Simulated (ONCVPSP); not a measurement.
# Before and after: ONCV potential for Np

```json
{"Element": "neptunium (Np)", "Generator": "ONCVPSP 4.0.1", "Type": "optimised norm-conserving Vanderbilt (ONCV)", "Functional": "LDA (Perdew-Wang 92)", "Relativity": "scalar-relativistic", "Frozen core": "[Xe] 4f14 5d10", "Valence charge": "15", "Reference configuration": "5f4 6s2 6p6 6d1 7s1.5 7p0.5", "Partial waves": "6s+7s: rc 2.30 bohr, ncon 4, nbas 7, qcut 4.4 1/bohr, 2 projectors; 6p+7p: rc 3.50 bohr, ncon 4, nbas 7, qcut 3.3 1/bohr, 2 projectors; 6d: rc 2.85 bohr, ncon 4, nbas 8, qcut 3.3 1/bohr, 2 projectors, debl 3.9 Ha; 5f: rc 1.10 bohr, ncon 4, nbas 8, qcut 11.2 1/bohr, local", "Local potential": "the f channel", "Core correction": "Teter function fitted to the true core (icmod 2), fcfact 0.5"}
```

Change: s: qcut 3.8; p: qcut 2.9; d: qcut 2.9; f: qcut 9.7.

Cutoffs: the cutoffs (Ha) at which the residual kinetic energy of the hardest occupied pseudo-wave falls to 1 and 0.1 mHa per electron; they do not see the model core or the augmentation charge, which bear on the density cutoff. Errors are all-electron minus pseudo energies relative to the spin-unpolarised reference configuration.

**Question.** How do hardness, ghosts and transferability respond?

**Answer.** The potential gets harder (60 Ha and 163 Ha → 137 Ha and 218 Ha); both files keep a bound ghost (p, s); the number of tests with a reliable result goes from 4 to 3; of the 3 tests that both files solve, the error grows in 1 and shrinks in 0 by more than 15 % and 0.3 meV (median size 3.2 → 3.5 meV); the range in which the p phases agree widens (upper end 2.1 → 4.0).

```tsv
quantity	base	changed
cutoff, loose	60 Ha	137 Ha
cutoff, tight	163 Ha	218 Ha
loose cutoff by channel	s 8.3 Ha, p 4.5 Ha, d 4.8 Ha, f 60 Ha	s 7.6 Ha, p 4.2 Ha, d 5.2 Ha, f 137 Ha
bound ghosts	s, p	s, p
GHOST(+) flags under 300 eV	d at 77.2 eV	d at 110.1 eV
tests with a reliable result	4 of 4	3 of 4
error for 5f4 6s2 6p6 6d1 7s2 7p0, meV [ΔE -1.66 eV]	+0.7	+0.4
error for 5f4 6s2 6p6 6d1 7s1 7p0, meV [ΔE 5.39 eV]	-3.2	-3.5
error for 5f4 6s2 6p6 6d1 7s0 7p0, meV [ΔE 17.94 eV]	-11	-16
s: phases at 2.33 bohr within 0.05 rad from the reference energy up to (Ha; the scan ends near 5)	4.2	to the end of the scan
p: phases at 3.55 bohr within 0.05 rad from the reference energy up to (Ha; the scan ends near 5)	2.1	4.0
d: phases at 2.89 bohr within 0.05 rad from the reference energy up to (Ha; the scan ends near 5)	1.5	1.6
f: phases at 1.12 bohr within 0.05 rad from the reference energy up to (Ha; the scan ends near 5)	to the end of the scan	to the end of the scan
rms error of d²Exc/dni dnj with the model core, mHa	0.82	0.90
```

 A true bound ghost makes a file unfit for plane-wave use even where its test errors are small: the radial tests pick states by their node count and pass the ghost by.

The phases are scanned on a grid, which can step over a narrow ghost, so a range of agreement may be shorter than given.

Of two timed runs behind this, the shorter took 8.1 s of wall time and the longer 8.6 s, on one thread (processor not recorded).
